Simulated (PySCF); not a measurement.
## Md⁸¹⁺: ionisation energy

Md⁸¹⁺ [Ar] 3d2 (3F) → Md⁸²⁺ [Ar] 3d1 (2D), as a difference of total energies. All numbers are calculated (PySCF 2.14, the spin-free X2C one-electron Hamiltonian (Gaussian nucleus), in an even-tempered Gaussian basis (16 s from 30 bohr⁻², ratio 2.5; 13 p from 39 bohr⁻², ratio 2.5; 7 d from 39 bohr⁻², ratio 2.5; 4 f from 140 bohr⁻², ratio 2.7; 3 g from 200 bohr⁻², ratio 2.7)). Correlated levels: outer shells: [Ne] frozen; virtual orbitals above 40 to 60 times the deepest correlated orbital energy dropped. The calculations carry no spin-orbit coupling.

```json
{"method": "UHF", "ionisation energy (eV)": "11177.5"}
{"method": "LDA", "ionisation energy (eV)": "11172.8"}
{"method": "PBE", "ionisation energy (eV)": "11175.5"}
{"method": "PBE0", "ionisation energy (eV)": "11176.4"}
{"method": "r2SCAN", "ionisation energy (eV)": "11179.3"}
{"method": "r2SCANh", "ionisation energy (eV)": "11179.3"}
{"method": "M06-L", "ionisation energy (eV)": "11178.6"}
{"method": "MP2 (outer shells)", "ionisation energy (eV)": "11177.2"}
{"method": "SCS-MP2 (outer shells)", "ionisation energy (eV)": "11177.1"}
```

Spin-orbit coupling is strong in these open shells (close to jj coupling). The scalar numbers leave it out and a first-order estimate fails, so it can dominate the gap to the real levels.

Breit and QED terms and the two-electron picture change are absent.

For comparison: 11350 ± 160 eV (theoretical estimate listed by NIST; NIST Atomic Spectra Database, ionization energies).
